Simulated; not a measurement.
One start relaxed at several levels (unnamed code in def2-TZVP with def2 ECPs; correlated levels with the program's default frozen cores; PBE unrestricted, r2SCAN unrestricted, B3LYP (VWN5) unrestricted, PBE0 unrestricted, CCSD(T) unrestricted): AuCl, multiplicity 1.

```xyz
2

Au    -0.7064    -0.5954    -0.6679
Cl     0.7064     0.5954     0.6679
```
Charge 0, spin multiplicity 1.

CCSD(T) started from a stationary point reached with PBE0/def2-TZVP with def2 ECPs. Bonds are judged by distance (1.2 times the sum of covalent radii, 1.32 for bridging hydrogen, 1.5 where pieces are held stiffly; atoms across a flat four-ring of two O, N, S or halogen bridges, and doubly bridged s-block atoms, are not joined).

```csv
level,first stationary point,lowering from it (kcal/mol),final structure,point group,Au–Cl bonds (Å),lowest mode (cm⁻¹),"rough cost (core-s, shared machine)"
PBE,minimum,0.0,same bonds,C∞v,2.229,357,20
r2SCAN,minimum,0.0,same bonds,C∞v,2.215,370,30
B3LYP (VWN5),minimum,0.0,same bonds,C∞v,2.255,347,20
PBE0,minimum,0.0,same bonds,C∞v,2.225,366,20
CCSD(T),minimum,0.0,same bonds,C∞v,2.228,372,1000 (from a pre-relaxed start)
```

No other multiplicity that converged ends lower. Spin–orbit coupling is left out, which matters for heavy atoms.
PBE, r2SCAN, B3LYP (VWN5), PBE0: At the end point <S²> = 0.00.
CCSD(T): At the end point <S²> of the reference = 0.00.
CCSD(T): Frozen orbitals beyond the core potentials: 5.
